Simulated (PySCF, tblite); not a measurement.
Isomers of C5H15OPSi. Calculated harmonic vibrations of the isolated species, GFN2-xTB (tblite), most abundant isotopes, no scaling. This tight-binding method is rough: wavenumbers can miss measured ones by several per cent, in bad cases by 10 to 20. Modes of hydrogen on phosphorus and silicon can be 10 to 20 % off. One conformer each.

Electronic energies: PBE0/pcSseg-1 single points on the GFN2-xTB geometries (PySCF, gas phase).

```
                 SMILES  electronic energy, lowest = 0 (kcal/mol)
        CCOC[Si@H](P)CC                                      50.2
      CCC(C)(C)O[SiH2]P                                      20.5
    CO[Si@H](P)C(C)(C)C                                      19.9
        CCP(C[SiH3])COC                                      57.0
    CO[C@H](C)CC[SiH2]P                                      49.2
C[P@@H](=O)C[Si](C)(C)C                                       0.0
     COC[Si@@H](P)C(C)C                                      48.3
```

How do GFN2-xTB zero-point energies change the relative energies?

| SMILES | ZPE (kcal/mol) | of it from modes above 1550 cm⁻¹ | electronic (kcal/mol) | with ZPE, lowest = 0 (kcal/mol) | lowest mode (cm⁻¹) | rings |
| --- | --- | --- | --- | --- | --- | --- |
| C[P@@H](=O)C[Si](C)(C)C | 118.2 | 63.9 | 0.0 | 0.0 | 55 | 0 |
| CO[Si@H](P)C(C)(C)C | 118.1 | 61.3 | 19.9 | 19.9 | 30 | 0 |
| CCC(C)(C)O[SiH2]P | 117.3 | 60.6 | 20.5 | 19.6 | 8 | 0 |
| COC[Si@@H](P)C(C)C | 117.3 | 60.7 | 48.3 | 47.4 | 17 | 0 |
| CO[C@H](C)CC[SiH2]P | 116.6 | 59.7 | 49.2 | 47.6 | 36 | 0 |
| CCOC[Si@H](P)CC | 117.8 | 60.8 | 50.2 | 49.8 | 25 | 0 |
| CCP(C[SiH3])COC | 115.9 | 60.2 | 57.0 | 54.7 | 44 | 0 |

The zero-point energies span 2.3 kcal/mol, from `CCP(C[SiH3])COC` to `C[P@@H](=O)C[Si](C)(C)C`. The lowest isomer stays, but the order above it changes.

And how do the electronic energies of GFN2-xTB itself compare?

`C[P@@H](=O)C[Si](C)(C)C` 19.6; `CO[Si@H](P)C(C)(C)C` 14.8; `CCC(C)(C)O[SiH2]P` 0.0; `COC[Si@@H](P)C(C)C` 58.4; `CO[C@H](C)CC[SiH2]P` 48.8; `CCOC[Si@H](P)CC` 56.7; `CCP(C[SiH3])COC` 54.8 kcal/mol, lowest = 0. Against the energies above, taken from the same isomer `C[P@@H](=O)C[Si](C)(C)C`, the largest difference is 40.1 kcal/mol.

What do entropy and thermal enthalpy add at 298.15 K and 1 bar (rigid rotor, harmonic oscillator, one conformer each)?

| SMILES | point group | symmetry number | S (cal/(mol K)) | H − H(0) (kcal/mol) | ZPE + H − H(0) − TS (kcal/mol) |
| --- | --- | --- | --- | --- | --- |
| C[P@@H](=O)C[Si](C)(C)C | C1 | 1 | 114.3 | 9.16 | 93.3 |
| CO[Si@H](P)C(C)(C)C | C1 | 1 | 113.3 | 8.89 | 93.3 |
| CO[C@H](C)CC[SiH2]P | C1 | 1 | 111.1 | 8.45 | 92.0 |
| CCP(C[SiH3])COC | C1 | 1 | 112.5 | 8.71 | 91.1 |

Not tabulated: `CCC(C)(C)O[SiH2]P` (lowest mode only 8 cm⁻¹); `COC[Si@@H](P)C(C)C` (lowest mode only 17 cm⁻¹); `CCOC[Si@H](P)CC` (lowest mode only 25 cm⁻¹).

Wall time of the runs with 23 atoms in the input, where recorded: PBE0/pcSseg-1 NMR shielding in PySCF (7 runs), 51 s to 2.7 min each. They ran on one thread of Arm Neoverse V1 (where recorded). The times give a sense of scale. Some hosts were shared with other jobs.
